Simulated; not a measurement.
Reactions of `CC[SiH](F)Br`.

Computed with an electronic-structure code on PBE0-D4/def2-TZVP structures; ΔE is electronic, products minus reactants. CCSD(T)/CBS adds triple-zeta CCSD(T) − MP2 to the extrapolated MP2 energy (def2 sets, frozen cores). This one scheme is used for every species. Triplets are unrestricted, without spin–orbit coupling. For Br outer-core shells are correlated without core-valence functions, which leaves a few kJ/mol of doubt a bond. Scalar relativity is left out up to krypton. Each species was taken in one conformer, which may not be the lowest.

(1) Order these by ΔE at CCSD(T)/CBS, lowest first. (Best estimate.)
A. `CC[SiH](F)Br` → `C[SiH](F)Br` + `[CH2]` (triplet)
B. `CC[SiH](F)Br` → HBr + `CC[Si]F`
C. `CC[SiH](F)Br` + BH₃ → `B[SiH](F)CC` + HBr
D. `CC[SiH](F)Br` + NH₃ → `N[SiH](F)Br` + `CC`
E. `CC[SiH](F)Br` → `FCC([SiH3])Br`

Largest T1 diagnostic: 0.013, for `CC[Si]F`.

Results:

(1) D (-66.1 kJ/mol), C (+130.1 kJ/mol), B (+304.7 kJ/mol), E (+377.7 kJ/mol), A (+424.5 kJ/mol).

Wall-clock times of runs on species here: PBE0-D4/def2-TZVP vibrational analysis (8 runs), 1.9 s to 1.9 min each. They ran on 2 to 4 threads of AMD EPYC 7R13 or Intel Xeon Platinum 8259CL (where recorded). Some shared hosts; development build.
